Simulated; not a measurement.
Results of a calculation; reference values are marked as such.
Kinetic energies: the exact non-interacting value of the Kohn-Sham orbitals and orbital-free approximations, in hartree. Species: C4+ [He]; Am+ [Rn] 5f7 7s1; K [Ar] 4s1. Level of theory: non-relativistic Kohn-Sham, PBE, spin-polarised, spherical densities, point nucleus (a radial shooting solver on a logarithmic mesh with Libxc functionals). Every spin shell is full or empty, so the densities are truly spherical. Functionals are evaluated on that one density, not self-consistently.

| functional | C4+ | Am+ | K |
|---|---|---|---|
| exact | 32.2982 | 27694.8 | 599.071 |
| Thomas-Fermi | 29.400 | 26490 | 557.22 |
| TF + vW/5 | 35.860 | 28340 | 626.13 |
| APBEK | 32.800 | 27712 | 600.57 |
| revAPBEK | 33.087 | 27746 | 602.49 |
| Perdew 92 | 32.996 | 27520 | 595.57 |
| Thakkar | 32.916 | 27470 | 598.20 |
| LKT | 52.241 | 31830 | 769.84 |
| DePristo-Kress | 33.012 | 27643 | 599.41 |

Cost: 3 timed runs behind this needed 0.05 to 0.27 s of wall time each, on one thread (processor not recorded).
